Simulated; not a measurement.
Two members of one family (Oligo(thienothiophene), donor-acceptor), computed with an electronic-structure code in the gas phase. The two geometries come from different levels. Binding counts from free atoms in the multiplicity of their measured ground term, without zero-point energy. The structures are stationary points that may keep the symmetry of their start.

First: CN(C)c1cc2sc(-c3cc4sc(-c5cc6sc(C#N)cc6s5)cc4s3)cc2s1 (singlet, charge 0, PBE-D4/def2-SVP geometry).

| atom | x (Å) | y (Å) | z (Å) |
| --- | --- | --- | --- |
| C1 | -7.033 | -0.257 | 5.246 |
| N2 | -5.751 | -0.910 | 5.428 |
| C3 | -5.661 | -2.041 | 6.330 |
| C4 | -4.772 | -0.772 | 4.476 |
| C5 | -3.599 | -1.520 | 4.331 |
| C6 | -2.814 | -1.028 | 3.255 |
| S7 | -1.283 | -1.473 | 2.559 |
| C8 | -1.411 | -0.198 | 1.333 |
| C9 | -0.362 | -0.029 | 0.365 |
| C10 | 0.776 | -0.817 | 0.168 |
| C11 | 1.579 | -0.325 | -0.887 |
| S12 | 3.075 | -0.819 | -1.625 |
| C13 | 3.010 | 0.534 | -2.765 |
| C14 | 4.060 | 0.702 | -3.734 |
| C15 | 5.186 | -0.099 | -3.943 |
| C16 | 5.993 | 0.394 | -4.997 |
| S17 | 7.478 | -0.116 | -5.739 |
| C18 | 7.423 | 1.255 | -6.856 |
| C19 | 8.451 | 1.425 | -7.811 |
| N20 | 9.310 | 1.559 | -8.604 |
| C21 | 6.301 | 2.064 | -6.656 |
| C22 | 5.499 | 1.572 | -5.604 |
| S23 | 4.008 | 2.074 | -4.853 |
| C24 | 1.873 | 1.324 | -2.568 |
| C25 | 1.073 | 0.837 | -1.512 |
| S26 | -0.424 | 1.332 | -0.767 |
| C27 | -2.594 | 0.534 | 1.480 |
| C28 | -3.372 | 0.063 | 2.560 |
| S29 | -4.919 | 0.505 | 3.250 |
| H30 | -6.882 | 0.806 | 4.957 |
| H31 | -7.666 | -0.740 | 4.461 |
| H32 | -7.591 | -0.265 | 6.202 |
| H33 | -6.428 | -1.939 | 7.121 |
| H34 | -5.812 | -3.019 | 5.814 |
| H35 | -4.666 | -2.064 | 6.821 |
| H36 | -3.332 | -2.373 | 4.964 |
| H37 | 0.994 | -1.711 | 0.767 |
| H38 | 5.397 | -0.999 | -3.351 |
| H39 | 6.101 | 2.959 | -7.258 |
| H40 | 1.649 | 2.212 | -3.175 |
| H41 | -2.867 | 1.366 | 0.817 |

| level | HOMO (eV) | LUMO (eV) | gap (eV) | binding per atom (eV) |
| --- | --- | --- | --- | --- |
| PBE-D4/def2-SVP | -4.35 | -2.88 | 1.47 | 5.40 |
| PBE0-D4/def2-SVP | -5.13 | -2.45 | 2.68 | 5.24 |

Second: CN(C)c1cc2sc(-c3cc4sc(-c5cc6sc(-c7cc8sc(C#N)cc8s7)cc6s5)cc4s3)cc2s1 (singlet, charge 0, r2SCAN-D4/def2-SVP geometry).

```xyz
51

C     7.758    0.393   -8.665
N     8.119    0.337   -7.264
C     9.431   -0.152   -6.900
C     7.096    0.272   -6.357
C     5.731    0.406   -6.593
C     5.000    0.330   -5.382
S     3.319    0.419   -4.973
C     3.670    0.174   -3.258
C     2.598    0.146   -2.307
C     1.236    0.335   -2.532
C     0.490    0.229   -1.340
S    -1.191    0.354   -0.934
C    -0.847    0.046    0.771
C    -1.922    0.012    1.719
C    -3.278    0.243    1.499
C    -4.028    0.110    2.685
S    -5.705    0.256    3.095
C    -5.372   -0.122    4.784
C    -6.437   -0.175    5.750
C    -6.346   -0.541    7.091
C    -7.600   -0.475    7.733
S    -8.162   -0.791    9.339
C    -9.809   -0.376    8.874
C   -10.846   -0.438    9.826
N   -11.701   -0.494   10.621
C    -9.911   -0.003    7.537
C    -8.658   -0.063    6.899
S    -8.083    0.254    5.293
C    -4.015   -0.346    5.007
C    -3.266   -0.217    3.822
S    -1.586   -0.369    3.410
C     0.515   -0.140    0.997
C     1.261   -0.038   -0.193
S     2.944   -0.163   -0.603
C     5.037    0.031   -3.035
C     5.774    0.122   -4.233
S     7.465    0.016   -4.645
H     7.260   -0.535   -9.014
H     7.073    1.236   -8.847
H     8.663    0.554   -9.265
H     9.749    0.294   -5.943
H     9.469   -1.256   -6.795
H    10.156    0.155   -7.665
H     5.292    0.545   -7.580
H     0.818    0.542   -3.520
H    -3.687    0.496    0.519
H    -5.414   -0.847    7.567
H   -10.855    0.290    7.075
H    -3.601   -0.588    5.986
H     0.933   -0.341    1.986
H     5.464   -0.127   -2.043
```

Task: Estimate the same table for the second.

Result: 
```json
{"level": "PBE-D4/def2-SVP", "HOMO (eV)": "-4.27", "LUMO (eV)": "-2.98", "gap (eV)": "1.29", "binding per atom (eV)": "5.47"}
{"level": "PBE0-D4/def2-SVP", "HOMO (eV)": "-5.03", "LUMO (eV)": "-2.57", "gap (eV)": "2.45", "binding per atom (eV)": "5.31"}
```

Cost: 13 timed runs behind this (inputs of 41 to 51 atoms) needed 4.1 s to 2.1 min of wall time each (median 12 s), on one NVIDIA H100 GPU, with 2 threads of AMD EPYC 7R13. Of these: PBE-D4/def2-SVP single point (5 runs, 41 to 51 atoms), 4.1 to 12 s each; PBE0-D4/def2-SVP single point (5 runs, 41 to 51 atoms), 6.5 to 16 s each; PBE-D4/def2-SVP relaxation (41 atoms), 33 s; r2SCAN-D4/def2-SVP relaxation (51 atoms), 2.1 min. Launch command: `dft run in.yaml --threads 2 --pin off --events-out ev --progress --plain --max-ram 32768MiB --backend cuda --devices 0, --max-vram 18GiB`. The times give a sense of scale, and aren't a controlled comparison. The hosts and some GPUs were shared with other jobs. The program was a development build.
